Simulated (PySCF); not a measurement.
Geometries of 2 isomers of C8H5F3, from PBE0-D3(BJ)/def2-SVP geometry optimisation, gas phase in PySCF. One conformer each, no zero-point energy, no frequencies.

**Question.** Which isomer lies lower at this level?
A.
```xyz
16
angstrom
F      4.036   -0.449   -0.522
C      2.809   -0.006   -0.566
F      2.711    1.080   -1.294
C      1.782   -0.598    0.060
F      2.093   -1.699    0.756
C      0.373   -0.211    0.081
C     -0.518   -1.019    0.806
C     -1.873   -0.707    0.855
C     -2.365    0.411    0.186
C     -1.485    1.219   -0.533
C     -0.129    0.918   -0.589
H     -0.138   -1.896    1.330
H     -2.551   -1.348    1.423
H     -3.430    0.653    0.224
H     -1.858    2.100   -1.061
H      0.539    1.565   -1.156
```
B.
```xyz
16
angstrom
C     -3.677    0.258    1.579
C     -2.793    0.674    0.675
C     -2.182   -0.213   -0.379
C     -0.728   -0.224   -0.335
C      0.489   -0.211   -0.281
C      1.856   -0.202   -0.230
C      3.071   -0.190   -0.188
C      4.533   -0.173   -0.133
F      4.992   -1.056    0.754
F      5.065   -0.476   -1.318
F      4.987    1.030    0.220
H     -4.012   -0.783    1.619
H     -4.101    0.946    2.314
H     -2.468    1.720    0.664
H     -2.492    0.132   -1.383
H     -2.558   -1.244   -0.275
```

**Answer.** A. That is `FC(F)=C(F)c1ccccc1` ((trifluorovinyl)benzene), 77.1 kcal/mol below the other.

```json
{"SMILES": "FC(F)=C(F)c1ccccc1", "atoms numbered as above": "[F:1][C:2]([F:3])=[C:4]([F:5])[c:6]1[cH:7][cH:8][cH:9][cH:10][cH:11]1", "E (Eh)": "-606.27125", "relative (kcal/mol)": "0.0", "relative (kJ/mol)": "0.0", "dipole (D)": "1.60"}
{"SMILES": "C=CCC#CC#CC(F)(F)F", "atoms numbered as above": "[CH2:1]=[CH:2][CH2:3][C:4]#[C:5][C:6]#[C:7][C:8]([F:9])([F:10])[F:11]", "E (Eh)": "-606.14845", "relative (kcal/mol)": "77.1", "relative (kJ/mol)": "322.4", "dipole (D)": "4.20"}
```

As drawn, the lower has an aromatic ring, which the higher lacks; the higher has a C≡C bond, which the lower lacks.

Timing: of two timed runs behind this (PBE0-D3(BJ)/def2-SVP geometry optimisation; inputs of 16 atoms), the shorter took 2.3 min of wall time and the longer 9.8 min, on one thread of Intel Xeon 6975P-C (where recorded). Some hosts were shared with other jobs.
